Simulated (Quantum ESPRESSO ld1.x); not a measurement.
The numbers below are computed, except where a source is named.
Yb, configuration [Xe] 4f13 6s2 6p1 (not the ground configuration). Level of theory: scalar-relativistic Kohn-Sham, LDA (Slater exchange, Perdew-Wang correlation), spin-polarised, spherical densities, point nucleus; open shells are filled with parallel spins first (ld1.x of Quantum ESPRESSO 7.5).

Normalised radial functions P(r) = r R(r), r in bohr:

r	5p down
0.00218	0.0049
0.003002	0.0083
0.004134	0.0141
0.005693	0.0239
0.00784	0.0396
0.0108	0.0641
0.01475	0.0988
0.02031	0.1454
0.02797	0.1961
0.03852	0.2297
0.05305	0.2079
0.07306	0.0896
0.1006	-0.1206
0.1374	-0.3051
0.1893	-0.2725
0.2607	0.0712
0.359	0.4474
0.4944	0.3818
0.6808	-0.1941
0.9301	-0.7869
1.281	-0.9649
1.764	-0.7016
2.429	-0.3256
3.345	-0.0928
4.607	-0.0145
6.293	-0.0011
8.667	0.0000
11.94	0.0000
16.44	0.0000

5p down: eigenvalue -34.062 eV, 3 radial nodes at r = 0.0847, 0.247, 0.621 bohr, <r> = 1.41 bohr, 90 % of the charge inside 2.07 bohr.

Timing: the run behind this needed 1 s of wall time on one thread of Intel Xeon at 2.6 GHz. The host was shared with other jobs, which can slow a run.
